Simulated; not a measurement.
Dispersion coefficients C6 (hartree bohr^6) between ground-configuration atoms and ions, from the Casimir-Polder integral (3/pi) of alpha_A(iw) alpha_B(iw). Method: scalar-relativistic Kohn-Sham, exchange-only LDA, spin-polarised, spherical densities, finite nucleus; open shells are filled with parallel spins first (spin-orbit coupling, left out, can overturn this in heavy ions); Fermi nuclear charge, rms radius of each element as measured or else 0.836 A^(1/3) + 0.57 fm; computed with a radial shooting solver on a logarithmic mesh with Libxc functionals. Response by self-consistent Sternheimer equations with the Hartree and adiabatic exchange-only LDA kernel, the relativistic mass of each level held fixed and spin-orbit coupling left out. For heavy and open-shell atoms this level of theory can miss by tens of per cent.

| C6 | Ra+ | K | Mn |
|---|---|---|---|
| Ra+ | 1191 |  |  |
| K | 1971 | 3930 |  |
| Mn | 945.7 | 1556 | 756.1 |

Static polarisabilities (bohr^3): Ra+ ([Rn] 7s1) 104.6, K ([Ar] 4s1) 292.5, Mn ([Ar] 3d5 4s2) 80.22. The combination rule 2 Ca Cb / ((alpha_b/alpha_a) Ca + (alpha_a/alpha_b) Cb) gives 1550 for Mn-K, against 1556 from the integral.

Cost: 3 timed runs behind this took 0.5 to 1.9 s of wall time each, on one thread (processor not recorded).
